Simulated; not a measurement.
Reactions of C$_{2}$H$_{6}$BFSe, SMILES `C[Se]BCF`.

Isolated molecules relaxed with PBE0-D4/def2-TZVP; ΔE leaves out vibrations. CCSD(T)/CBS is the MP2 limit (def2-TZVPP, def2-QZVPP) plus CCSD(T) − MP2 in def2-TZVPP, frozen cores. This one scheme is used for every species. Functionals use def2-TZVPP. def2 core potentials past Kr. For Ge, I, Se, Sn outer-core shells are correlated without core-valence functions, which leaves a few kJ/mol of doubt a bond. Scalar relativity is left out up to krypton. One conformer a species, not always the lowest.

| reaction | CCSD(T)/CBS(def2) (kcal/mol) |
| --- | --- |
| `C[Se]BCF` + `FC(F)Cl` → `C[Se]BCl` + `FCC(F)F` | ? |
| `C[Se]BCF` + NH₃ → `NBCF` + `C[SeH]` | -13.5 |
| `C[Se]BCF` + `[CH3][GeH3]` → `C[Se][GeH3]` + `CBCF` | 3.6 |
| `C[Se]BCF` + `C[SiH2]CF` → `FCBCF` + `C[SiH2][Se]C` | ? |
| `C[Se]BCF` + HI → `FCBI` + `C[SeH]` | 3.6 |
| `C[Se]BCF` + `C[O][SnH2][OH]` → `C[O][SnH2][Se]C` + `OBCF` | -26.7 |
| `C[Se]BCF` + `CC#N` → `C[Se]C#N` + `CBCF` | ? |
| `C[Se]BCF` + H₂ → `B[Se]C` + `CF` | -6.9 |
| `C[Se]BCF` + `B[SiH](B)F` → `C[Se]BF` + `B[SiH](B)CF` | 4.3 |
| `C[Se]BCF` + `[OH][GeH2][F]` → `C[Se][GeH2][OH]` + `FBCF` | -10.6 |

Task: Fill in the missing values. (An estimate is asked.)

Result: the program gave: `C[Se]BCF` + `FC(F)Cl` → `C[Se]BCl` + `FCC(F)F`: -30.3 kcal/mol; `C[Se]BCF` + `C[SiH2]CF` → `FCBCF` + `C[SiH2][Se]C`: +0.5 kcal/mol; `C[Se]BCF` + `CC#N` → `C[Se]C#N` + `CBCF`: +23.8 kcal/mol.

Largest T1 diagnostic: 0.014, for `B[SiH](B)CF`.

Wall-clock times of runs on species here (2 to 13 atoms): PBE0-D4/def2-TZVPP single point (29 runs), 0.05 to 19 s each on 2 to 4 threads, plus one NVIDIA H100 GPU for one of the runs; PBE0-D4/def2-TZVP vibrational analysis (24 runs), 0.15 s to 7 min each on 2 to 4 threads. They ran on various AMD EPYC, Arm Neoverse and Intel Xeon processors (where recorded). Some hosts and some GPUs were shared with other jobs. The program was a development build.
